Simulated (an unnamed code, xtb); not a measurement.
One start relaxed at several levels (xtb for GFN2-xTB, else the unnamed code in def2-TZVP; the unnamed code runs restricted): C2H8FSi2 (charge +1), drawn as [CH2+][Si@@](C)(F)[SiH3].

```xyz
13

F     -1.1975    -1.4151    -1.2350
C     -1.4180    -0.1205     1.3322
C      1.2246    -1.2309     0.3560
Si     0.0738     1.5370    -1.1416
Si    -0.3740    -0.4149    -0.1558
H     -2.4014    -0.5716     1.4026
H     -1.0485     0.5052     2.1369
H      1.8540    -1.4050    -0.5408
H      1.7657    -0.5713     1.0651
H      1.0040    -2.2007     0.8473
H     -1.1852     2.1806    -1.5444
H      0.9115     1.3028    -2.3270
H      0.7908     2.4045    -0.1955
```
Charge +1, spin multiplicity 1.

Bonds are judged by distance (1.2 times the sum of covalent radii, 1.32 for bridging hydrogen, 1.5 where pieces are held stiffly; atoms across a flat four-ring of two O, N, S or halogen bridges, and doubly bridged s-block atoms, are not joined).

```tsv
level	first stationary point	lowering from it (kcal/mol)	final structure	point group	C–Si bonds (Å)	F–Si bonds (Å)	Si–Si bonds (Å)	lowest mode (cm⁻¹)	rough cost (core-s, shared machine)
GFN2-xTB	minimum	0.0	lost Si–Si; formed C–Si (bonds: 5 C–H, 3 C–Si, 1 F–Si, 3 H–Si)	C1	1.843 to 1.997	1.590	-	36	-
PBE-D3(BJ)	minimum	0.0	…	C1	…	…	…	93	400
```

Problem. Estimate the withheld PBE-D3(BJ) entries.

Solution. 
- PBE-D3(BJ), final structure: formed C–Si, Si–H (bonds: 5 C–H, 3 C–Si, 1 F–Si, 4 H–Si, 1 Si–Si)
- PBE-D3(BJ), C–Si bonds (Å): 1.831 to 1.888
- PBE-D3(BJ), F–Si bonds (Å): 1.586
- PBE-D3(BJ), Si–Si bonds (Å): 2.527

GFN2-xTB: Another start of this set ends 11.7 kcal/mol lower at this level (C1C[SiH2][F+][SiH2]1; C2).
